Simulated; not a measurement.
A set of 12 reactions (bond dissociation), with CCSD(T)/CBS values in kJ/mol:

| reaction | ΔE |
| --- | --- |
| `O[SiH2][O][SnH3]` → `[O][SiH2]O`• + `[SnH3]`• | 438.4 |
| `N[SiH2][GeH2][OH]` → `[OH][GeH2]`• + `N[SiH2]`• | 317.4 |
| `O[SiH2]S[SiH](F)F` → `[OH]`• + `F[SiH](F)S[SiH2]`• | 547.8 |
| `O[SiH2]S[SiH](F)F` → `F[SiH](F)[S]`• + `O[SiH2]`• | 412.8 |
| `N[SiH](O)CO` → `[CH2]O`• + `N[SiH]O`• | 367.2 |
| `CC(CF)CF` → `C[CH]CF`• + `[CH2]F`• | 410.0 |
| `CC[Si](O)(F)F` → `[CH3]`• + `[CH2][Si](O)(F)F`• | 392.4 |
| `O[SiH2]S[SiH](F)F` → `O[SiH2][S]`• + `F[SiH]F`• | 415.6 |
| `[SiH3]O[SiH]([SiH3])Cl` → `[SiH3]O[SiH]Cl`• + `[SiH3]`• | 335.6 |
| `[SiH3]O[SiH]([SiH3])Cl` → Cl• + `[SiH3]O[SiH][SiH3]`• | 479.7 |
| `BN[SiH](O)F` → `[BH2]`• + `[NH][SiH](O)F`• | 639.1 |
| `[OH][Ge]([F])([F])[Cl]` → `[F][Ge]([F])[Cl]`• + `[OH]`• | 469.1 |

Program: an electronic-structure code. Geometries: PBE0-D4/def2-TZVP. ΔE: electronic, gas phase. CBS: MP2 limit from def2 TZ/QZ plus the TZ coupled-cluster correction, frozen cores. This one scheme is used for every species, atoms too. DFT in def2-TZVPP. B3LYP here is the variant with VWN-RPA as its local correlation; programs differ in this. Open shells (•) are unrestricted, without spin–orbit coupling. Spin–orbit coupling would lower the free atoms: a little for Cl. Elements past krypton have def2 core potentials. Bonds to Ge, Sn are less sure, by a few kJ/mol each and by 10 to 20 or more in all where they break to atoms, as the def2 sets lack core-valence functions. Scalar relativity is left out up to krypton. Each species was taken in one conformer, which may not be the lowest.

Problem. Give the mean, mean absolute and largest difference (level minus CCSD(T)/CBS, kJ/mol) for: PBE-D4, r2SCAN-D4, ωB97X-V, ωB97M-V, r2SCAN, PBE0, B3LYP, MP2/def2-TZVPP, SCS-MP2/def2-TZVPP, CCSD(T)/def2-TZVPP, MP2/def2-QZVPP, HF/CBS(def2), MP2/CBS(def2), CCSD/CBS(def2). (An estimate is asked.)

Solution. The calculation gave: 
```
             level    mean  mean absolute  largest
            PBE-D4   -22.5           22.9    -48.2
         r2SCAN-D4   -32.2           32.2    -49.8
           ωB97X-V    -6.2            7.4    -21.4
           ωB97M-V    -5.1            7.2    -28.4
            r2SCAN   -34.5           34.5    -52.2
              PBE0   -28.2           28.2    -50.6
             B3LYP   -42.2           42.2    -59.7
    MP2/def2-TZVPP     7.2           10.3     18.8
SCS-MP2/def2-TZVPP    -1.0            5.2     -9.3
CCSD(T)/def2-TZVPP   -13.1           13.1    -22.3
    MP2/def2-QZVPP    14.6           15.5     29.7
      HF/CBS(def2)  -127.8          127.8   -148.9
     MP2/CBS(def2)    20.3           20.3     38.2
    CCSD/CBS(def2)    -9.4            9.4    -12.1
```

The largest T1 diagnostic in the set is 0.019, for `[O][SiH2]O`• (customary mark 0.045).

CCSD(T)/CBS is a level of theory with its own doubt, and the functionals carry their triple-zeta basis error, so these figures describe this set and don't rank the functionals.

Wall times of runs on species here (2 to 14 atoms): PBE-D4/def2-TZVPP single point (31 runs), 0.45 to 13 s each on 2 to 4 threads; r2SCAN-D4/def2-TZVPP single point (31 runs), 0.9 to 34 s each on 2 to 4 threads; B97M-V/def2-TZVPP single point (30 runs), 0.96 to 43 s each on 2 to 4 threads; CCSD(T)/def2-QZVPP single point (10 runs), 2.7 to 88 s each on 2 threads, plus one NVIDIA H100 GPU for 4 of the runs; PBE0-D4/def2-TZVP relaxation (31 runs), 1.4 s to 3.2 min each on 2 to 4 threads; CCSD(T)/def2-TZVPP single point (31 runs), 1.1 s to 20 min each on 2 to 4 threads, plus one NVIDIA H100 GPU for 2 of the runs. They ran on various AMD EPYC, Arm Neoverse and Intel Xeon processors (where recorded). Some hosts and some GPUs were shared, and the program was a development build.
